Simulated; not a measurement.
Values are calculated unless marked as measured or tabulated.
All-electron atom: Es XXVIII in [Xe] 4f14 5d4.

Code: a radial shooting solver on a logarithmic mesh with Libxc functionals. Model: Dirac Kohn-Sham, Slater X-alpha with alpha = 0.648, spin-unpolarised, spherical densities, finite nucleus; open shells fill j = l - 1/2 first; Fermi nuclear charge, rms radius 5.85 fm (estimated from 0.836 A^(1/3) + 0.57 fm).

Energy parts (eV):
total: -915463.98
kinetic: 1171921.61
electron-nucleus: -2357777.34
Hartree: 283466.79
exchange: -13075.04

Orbitals (lengths in bohr, moments of r in powers of bohr):
| orbital | occ. | eigenvalue (eV) | <r> |
|---|---|---|---|
| 1s1/2 | 2 | -139179.7 | 0.01221 |
| 2s1/2 | 2 | -27330.50 | 0.05035 |
| 2p1/2 | 2 | -26490.43 | 0.04027 |
| 2p3/2 | 4 | -20950.27 | 0.05150 |
| 3s1/2 | 2 | -7586.421 | 0.1315 |
| 3p1/2 | 2 | -7193.568 | 0.1229 |
| 3p3/2 | 4 | -5890.949 | 0.1429 |
| 3d3/2 | 4 | -5268.740 | 0.1226 |
| 3d5/2 | 6 | -5016.135 | 0.1284 |
| 4s1/2 | 2 | -2520.438 | 0.2830 |
| 4p1/2 | 2 | -2337.585 | 0.2797 |
| 4p3/2 | 4 | -1981.349 | 0.3176 |
| 4d3/2 | 4 | -1691.097 | 0.3107 |
| 4d5/2 | 6 | -1626.980 | 0.3214 |
| 4f5/2 | 6 | -1245.392 | 0.3025 |
| 4f7/2 | 8 | -1227.420 | 0.3075 |
| 5s1/2 | 2 | -1075.992 | 0.5555 |
| 5p1/2 | 2 | -997.4988 | 0.5667 |
| 5p3/2 | 4 | -891.8781 | 0.6284 |
| 5d3/2 | 4 | -770.9426 | 0.6566 |
| 5d5/2 | 0 | -752.5925 | 0.6731 |

The highest occupied level is 5d3/2 at -770.94 eV. For comparison, the ionisation energy in NIST's Atomic Spectra Database is 790 eV (theoretical). In exact Kohn-Sham theory the highest level is minus the ionisation energy, but local and semilocal functionals leave it too shallow, through self-interaction and a potential that decays too fast; potentials with the right tail come closer. The electron density at the nucleus is 1.115e+07 e/bohr^3. Summed over all electrons, <r^2> = 8.977 bohr^2, which gives a Langevin (diamagnetic) susceptibility term of -7.11 x 10^-6 cm^3/mol.

Beside tabulated values, note that spin-unpolarised runs miss the spin-polarisation part of the exchange energy of open shells.

Run time: the run behind this took 0.18 s of wall time on one thread (processor not recorded).
